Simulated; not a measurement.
Q: The mean radii <r> (bohr) of the occupied orbitals of an atom or ion are listed with their occupations. Calculated with a radial shooting solver on a logarithmic mesh with Libxc functionals: non-relativistic Kohn-Sham, PBE, spin-polarised, spherical densities, point nucleus.

| orbital | occ. | <r> |
|---|---|---|
| 1s | 2 | 0.01453 |
| 2s | 2 | 0.06052 |
| 2p | 6 | 0.05096 |
| 3s | 2 | 0.1493 |
| 3p | 6 | 0.1411 |
| 3d | 10 | 0.1217 |
| 4s | 2 | 0.3117 |
| 4p | 6 | 0.3092 |
| 4d | 10 | 0.3015 |
| 4f | 14 | 0.2813 |
| 5s | 2 | 0.6231 |
| 5p | 6 | 0.6425 |
| 5d | 10 | 0.6930 |
| 6s | 2 | 1.382 |
| 5f | 14 | 0.8764 |
| 6p | 6 | 1.523 |

Name the element and its charge. Open shells, if any, are filled with parallel spins first.

A: Z = 104, rutherfordium, charge +4: Rf4+ in [Rn] 5f14. The 1s radius gives Z: for a bare nucleus <r> = 1.5/Z, 0.01442 bohr for Z = 104, and screening makes it slightly larger (0.01453 here). The occupations add up to 100, and the charge is Z minus that.

The run behind this took 0.52 s on one thread (processor not recorded).
